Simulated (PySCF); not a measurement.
A series of related compounds: [Cu(N2)2]+, [CuN4]+; `[PH3]->[Cu+]<-[PH3]`, [CuH6P2]+; `CC#[N]->[Cu+]<-[N]#CC`, [C4H6CuN2]+; SMILES [OH2]->[Cu+]<-[OH2], [CuH4O2]+; [Cu(CO)2]+ (SMILES [O+]#[C-]->[Cu+]<-[C-]#[O+]); `[NH3]->[Cu+]<-[NH3]`, [CuH6N2]+; [Cu(CNMe)2]+, [C4H6CuN2]+.

[PySCF 2.14: B3LYP/pcSseg-1 (pcSseg-2 on Cu) with gauge-including orbitals; PBE0-D3(BJ)/def2-SVP geometry; averaged over atoms made equivalent by symmetry, fast rotation or ring inversion; one computed conformer; non-relativistic Hamiltonian; gas phase]

Question: How does the $^{63}$Cu shielding change along the series?

Answer: 
| compound | change | σ (ppm) | HOMO–LUMO gap (eV) |
| --- | --- | --- | --- |
| [Cu(N2)2]+ | both: NH3 to N2 | 1343 | 6.69 |
| [Cu(PH3)2]+ | both: NH3 to PH3 | 1412 | 7.07 |
| [Cu(NCMe)2]+ | both: NH3 to NCMe | 1115 | 6.73 |
| [Cu(H2O)2]+ | both: NH3 to H2O | 1024 | 6.09 |
| [Cu(CO)2]+ | both: NH3 to CO | 1355 | 6.30 |
| [Cu(NH3)2]+ | base | 992 | 6.61 |
| [Cu(CNMe)2]+ | both: NH3 to CNMe | 1282 | 6.36 |

Run times: 6 timed runs behind this (B3LYP/pcSseg-1 Cu:pcSseg-2 NMR shielding; inputs of 5 to 13 atoms) took 5.9 to 27 s of wall time each (median 17 s), on one thread of Arm Neoverse V1 or Intel Xeon 6975P-C (where recorded). Some hosts were shared with other jobs.
